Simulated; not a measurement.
Q: Coulomb parameter of the 4d shell of the ruthenium ion Ru3+ in the model configuration [Kr] 4d4 5s1, as a second difference U = [E(n + 0.25) + E(n - 0.25) - 2 E(n)] / (0.25)^2 with all orbitals relaxed. "Bare": the charge of the atom changes with n. "Screened": the 5s shell takes up the change at fixed total charge, which measures U(4d,4d) + U(5s,5s) - 2 U(4d,5s). Calculated with a radial shooting solver on a logarithmic mesh with Libxc functionals: scalar-relativistic Kohn-Sham, PBE, spin-unpolarised, spherical densities, finite nucleus; Fermi nuclear charge, rms radius 4.4809 fm. Estimate both.

A: U(bare) = 14.264 eV, U(screened by 5s) = 2.023 eV, against the Slater integral F0(4d,4d) = 17.617 eV with frozen orbitals.

Run times: 5 timed runs behind this took 0.14 s of wall time each, on one thread (processor not recorded).
